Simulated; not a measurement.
```yaml
crystal:
  periodic: [false, false, false]
  atoms:
    - {symbol: C, position_ang: [-4.888660, 2.962015, -1.417122]}
    - {symbol: Se, position_ang: [-2.584696, 4.116605, 0.885886]}
    - {symbol: Ge, position_ang: [-0.290075, 0.126648, 0.185052]}
    - {symbol: Cl, position_ang: [-1.633713, -3.505967, 0.798346]}
    - {symbol: Cl, position_ang: [0.865479, 0.346920, -3.407716]}
    - {symbol: Se, position_ang: [3.548724, -0.144742, 2.690677]}
    - {symbol: C, position_ang: [5.587692, -2.021665, 1.393212]}
    - {symbol: H, position_ang: [-6.382873, 4.037490, -1.923644]}
    - {symbol: H, position_ang: [-5.814164, 1.356430, -0.705513]}
    - {symbol: H, position_ang: [-4.467778, 2.610550, -3.272682]}
    - {symbol: H, position_ang: [3.850747, -4.524363, 1.860258]}
    - {symbol: H, position_ang: [7.026201, -2.423573, 2.079151]}
    - {symbol: H, position_ang: [5.371214, -2.452386, -0.366371]}
basis:
  gaussian: {orbitals: def2-TZVPP, point_charges: [{charge: 0.50, position_ang: [7.777, 0.809, 0.707]}]}
hamiltonian: {xc: {name: PBE0-DH}}
output: {forces: true}
```

```sh
$ dft run in.yaml --threads 4 --pin off --events-out ev --progress --plain --max-ram 66560MiB --backend cuda --devices 0, --max-vram 37GiB
```

It prints (some lines left out):

```
Functional definition: PBE0-DH
2268 factors; integrals over basis functions are off by at most 8.9e-4 eV
mean field evaluation 1: about -214328.5341 eV, gradient 5.1e1 eV
mean field evaluation 2: about -214328.5879 eV, gradient 5.1e1 eV
mean field evaluation 4: about -214277.4513 eV, gradient 8.8e1 eV
mean field evaluation 8: about -214345.5743 eV, gradient 7.8e0 eV
mean field evaluation 16: about -214347.8148 eV, gradient 1.3e0 eV
mean field evaluation 32: about -214347.7876 eV, gradient 7.5e-1 eV
mean field evaluation 64: about -214347.3779 eV, gradient 7.0e0 eV
mean field evaluation 128: about -214347.2481 eV, gradient 3.8e0 eV
mean field evaluation 160: about -214347.7761 eV, gradient 1.1e0 eV
mean field -214347.82691465 eV, -7877.1373489379 hartree, gradient 2.3e-6 eV, S^2 0.000000; 8 other end points of the search recorded, 0 dependent functions left out; unrestricted orbitals would lower it
39 core orbitals not correlated: weight in the atoms' cores, before any rotation towards them, 1.000 or more for the frozen orbitals, at most 0.000 for the correlated occupied ones
reference -214347.82695830 eV, -7877.1373505421 hartree; 37, 37 occupied and 298, 298 virtual orbitals, 2268 factors
second order -70.75343356 eV of doubles, -0.00000000 eV of singles
Total energy: -214356.67113750 eV, -7877.4623681327 hartree
Atom 0 at    -4.888660     2.962015    -1.417122 Å, force    -3.423642    -1.309073    -2.691390 eV/Å
Atom 1 at    -2.584696     4.116605     0.885886 Å, force    -1.375856    -0.658847    -1.429295 eV/Å
Atom 2 at    -0.290075     0.126648     0.185052 Å, force    -0.075854    -1.324107    -1.121511 eV/Å
Atom 3 at    -1.633713    -3.505967     0.798346 Å, force     0.571948     1.526442    -0.243011 eV/Å
Atom 4 at     0.865479     0.346920    -3.407716 Å, force    -0.401564    -0.081935     1.462953 eV/Å
Atom 5 at     3.548724    -0.144742     2.690677 Å, force     0.855673    -0.696978    -0.593489 eV/Å
Atom 6 at     5.587692    -2.021665     1.393212 Å, force     1.976773    -0.560570    -1.154247 eV/Å
Atom 7 at    -6.382873     4.037490    -1.923644 Å, force     3.058198    -1.747454     1.448935 eV/Å
Atom 8 at    -5.814164     1.356430    -0.705513 Å, force     2.039619     3.123669    -1.272360 eV/Å
Atom 9 at    -4.467778     2.610550    -3.272682 Å, force    -0.335475     0.573704     3.917666 eV/Å
Atom 10 at     3.850747    -4.524363     1.860258 Å, force    -0.098107    -0.474557     0.042188 eV/Å
Atom 11 at     7.026201    -2.423573     2.079151 Å, force    -3.722948     0.831427    -2.313319 eV/Å
Atom 12 at     5.371214    -2.452386    -0.366371 Å, force     0.918936     0.659117     3.952421 eV/Å
Dipole moment:     0.709373     0.688876     0.934100 e Å
```

Problem. What is wrong with this run?

Solution. The coordinates are in bohr but typed as ångström. The calculation finished and met its thresholds. The result belongs to that input, not to the molecule as meant.
